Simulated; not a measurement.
Relative stability

The two ends of one reaction step of CH$_{6}$OSSn, singlet (PBE0-D4/def2-TZVP).

A:

| atom | x (Å) | y (Å) | z (Å) |
| --- | --- | --- | --- |
| Sn1 | 0.3292 | -1.6368 | 1.3188 |
| S2 | 0.8099 | 2.3018 | 0.2760 |
| O3 | 0.0909 | -0.8943 | -0.8794 |
| C4 | -0.6297 | 0.0450 | -1.1505 |
| H5 | 1.9227 | 2.0736 | -0.4393 |
| H6 | -0.3560 | -3.1826 | 0.8196 |
| H7 | -1.2769 | -0.8918 | 1.5461 |
| H8 | 1.0608 | 1.2563 | 1.0931 |
| H9 | -0.5326 | 0.5500 | -2.1212 |
| H10 | -1.4183 | 0.3787 | -0.4634 |

B:

Sn1  (-0.019, -0.815, 1.067)
S2  (1.218, 1.054, 1.919)
O3  (-0.055, -0.691, -0.890)
C4  (-0.568, 0.466, -1.504)
H5  (-0.038, 1.375, -1.192)
H6  (0.763, -2.295, 1.350)
H7  (-1.605, -0.646, 1.668)
H8  (2.391, 0.585, 1.465)
H9  (-0.448, 0.359, -2.586)
H10  (-1.638, 0.608, -1.298)
(Å)

Basis: def2-TZVPP; cores frozen in the correlated methods. Filled d shells of the heavier atoms are correlated. Core potentials replace the inner electrons of the atoms past krypton. The def2 sets are not built for correlating such inner shells, so the correlated values are less sure here. B3LYP uses VWN-RPA correlation.

Task: Which structure is lower at CCSD(T), and by how much? (An estimate is asked for; the value comes from the calculation.)

Result: By the calculation: B, by 45.26 kcal/mol (electronic energy, against the other). By their contacts, A is a complex of CH₄OSn ([CH2][O][SnH2]) + H₂S and B is CH₆OSSn ([CH3][O][SnH2][SH]).

All methods give the same order:

```tsv
method	E(B) − E(A) (kcal/mol)
SPW92	-45.77
PBE-D4	-40.52
BLYP-D4	-33.62
r2SCAN-D4	-45.18
B97M-V	-44.76
PBE0-D4	-46.17
B3LYP-D4	-39.07
r2SCAN0-D4	-48.09
BHLYP-D4	-44.58
CAM-B3LYP-D4	-43.65
wB97X-V	-47.79
wB97M-V	-44.14
B2PLYP	-42.88
PBE-QIDH	-50.62
RPA on PBE	-43.86
HF	-44.03
MP2	-48.05
CCSD	-45.35
CCSD(T)	-45.26
```

No T1 diagnostic of these runs exceeds 0.017.

Labels in which every atom is bracketed show which atoms are joined, not bond orders.

For scale, one of the runs: CCSD(T)/def2-TZVPP, 238 basis functions, launched by `dft run in.yaml --threads 8 --pin off --events-out ev --progress --plain --max-ram 19148MiB`. The run took 27 s on 8 CPU threads of an AMD EPYC 9R45 (shared host), with 4.9 GiB of host memory at its peak.
